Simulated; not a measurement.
**Strength of the Sn–H bond: C2H3FSn → C2H2FSn + H**

Species: C2H3FSn `C#[C][SnH2][F]`, singlet; C2H2FSn `C#[C][SnH][F]`, doublet; H atom, doublet. 

Shapes, held fixed at every level: PBE0-D4/def2-TZVP. Programs: an electronic-structure code. The zero-point and thermal change to 298 K, harmonic and unscaled (PBE0-D4/def2-TZVP), is -15.6 kJ/mol.

| level | kind | ΔH(298 K) (kJ/mol) | less CCSD(T)/def2-TZVPP | core time (sum over the molecules) |
| --- | --- | --- | --- | --- |
| HF/def2-TZVPP | Hartree–Fock | +239.3 | -79.1 | – |
| r2SCAN-D4/def2-TZVPP | meta-GGA | +298.0 | -20.4 | 31 s |
| BHLYP-D4/def2-TZVPP | global hybrid | +311.1 | -7.3 | 19 s |
| PBE0-D4/def2-TZVPP | global hybrid | +300.0 | -18.4 | 17 s |
| B2PLYP/def2-TZVPP | double hybrid | +307.5 | -10.9 | 34 s |
| CCSD/def2-TZVPP | coupled cluster or CI | +318.1 | -0.3 | – |
| CCSD(T)/def2-TZVPP | coupled cluster or CI | +318.4 | 0.0 | 12 min |

The highest level, CCSD(T)/def2-TZVPP, gives ΔH(298 K) = +318.4 kJ/mol; the levels span +239.3 to +318.4. The column of differences is taken from that level and isn't an error. Hartree–Fock misses the correlation of the pair that is broken and comes out low. No measured value is set beside it here. Open shells run unrestricted unless RO is named. For atoms past krypton def2 sets carry core potentials with scalar relativity. Correlated rows may include outer-core shells of Sn, which these sets cover unevenly. Core time is wall time times threads, on shared x86 and Arm servers, and rough.

Time and hardware: 18 timed runs behind this (inputs of 6 to 11 atoms) took 1.9 s to 7 min of wall time each (median 5.2 s), on 2 to 4 threads of Intel Xeon Platinum 8488C (where recorded). For example: PBE0-D4/def2-TZVPP single point (3 runs), 1.9 to 4.6 s each; CCSD(T)/def2-TZVPP single point (4 runs), 92 s to 7 min each. Each time covers all that its run computed. Some hosts were shared, and the program was a development build.
